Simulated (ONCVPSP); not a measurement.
# Pseudopotential generation for B (Z = 5): ONCV, revPBE, fully relativistic.

The input file (ONCVPSP 4.0.1):

```
# ATOM AND REFERENCE CONFIGURATION
# atsym  z   nc   nv     iexc    psfile
  B 5.00    1    2  -102130      upf
#
#   n    l    f
    1    0    2.00
    2    0    2.00
    2    1    1.00
#
# PSEUDOPOTENTIAL AND OPTIMIZATION
# lmax
    2
#
#   l,   rc,      ep,       ncon, nbas, qcut
    0    1.40    0.00    4    8    4.90
    1    2.65    0.00    3    5    6.60
    2    2.10    0.35    5   10    4.70
#
# LOCAL POTENTIAL
# lloc, lpopt,  rc(5),   dvloc0
    4    2    1.25    4.00
#
# VANDERBILT-KLEINMAN-BYLANDER PROJECTORs
# l, nproj, debl
    0    1    2.30
    1    2    2.10
    2    3    3.40
#
# MODEL CORE CHARGE
# icmod, fcfact, rcfact
    0    0.00    0.00
#
# LOG DERIVATIVE ANALYSIS
# epsh1, epsh2, depsh
   -2.00    5.00    0.02
#
# OUTPUT GRID
# rlmax, drl
    6.00    0.01
#
# TEST CONFIGURATIONS
# ncnf
    4
# nvcnf
#   n    l    f
    2
    2    0    2.00
    2    1    0.00
#
    2
    2    0    1.00
    2    1    0.00
#
    2
    2    0    2.00
    2    1    0.50
#
    2
    2    0    1.00
    2    1    2.00
#
```

Command:

```bash
oncvpspr.x < B.dat > B.out
```

The program printed (shortened: citation, most of the input echo, consistency checks and plot data are left out):

```
ONCVPSP  (Optimized Norm-Conservinng Vanderbilt PSeudopotential)
relativistic version 4.0.1

test_data: must have ncon+3 <= nbas <= ncon+5, l=   1
 for nproj=2
ERROR: test_data found   1 ERROR; stopping
```

The run stopped because the input breaks a rule of the program on the basis size: nbas must lie between ncon + 3 and ncon + 5.

The run took about 0.01 s on one core of a shared server CPU.
